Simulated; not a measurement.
`F[CH2][Al]([SiH3])[SiH3]` + `C[SiH2][AlH][OH]` → `C[SiH2][AlH][O][SiH3]` + `F[CH2][AlH][SiH3]`  (cleavage of the Si–Al bond)

Isolated molecules relaxed with PBE0-D4/def2-TZVP; ΔE leaves out vibrations. CBS: MP2 limit from def2 TZ/QZ plus the TZ coupled-cluster correction, frozen cores. Functionals use def2-TZVPP. Each species was taken in one conformer, which may not be the lowest.

```json
{"level": "PBE0-D4", "ΔE (kcal/mol)": "-19.2"}
{"level": "SCS-MP2/def2-TZVPP", "ΔE (kcal/mol)": "-26.4"}
```

(1) What does CCSD(T)/CBS give? (An estimate is asked.)

Largest T1 diagnostic among the species: 0.013.

Answers

(1) Computed: -23.3 kcal/mol. The listed levels differ from it by 4.1, -3.1 kcal/mol.

In def2-TZVPP, CCSD(T) changes the Hartree–Fock value by +7.3 kcal/mol (the triples alone add +1.0 kcal/mol) and MP2 changes it by +5.4 kcal/mol. From PBE to PBE0 (25 % exact exchange), in def2-TZVPP and without D4, ΔE moves by −2.5 kcal/mol.

CCSD(T)/CBS has its own doubt, a few kJ/mol and more with outer-core shells, so smaller differences from it don't rank the levels.

Wall times of runs on species here (10 to 14 atoms): PBE0-D4/def2-TZVPP single point (4 runs), 3.2 to 4.1 s each; CCSD(T)/def2-TZVPP single point (4 runs), 2 to 7.1 min each. They ran on 2 to 4 threads of various Arm Neoverse and Intel Xeon processors. The hosts were shared, and the program was a development build.
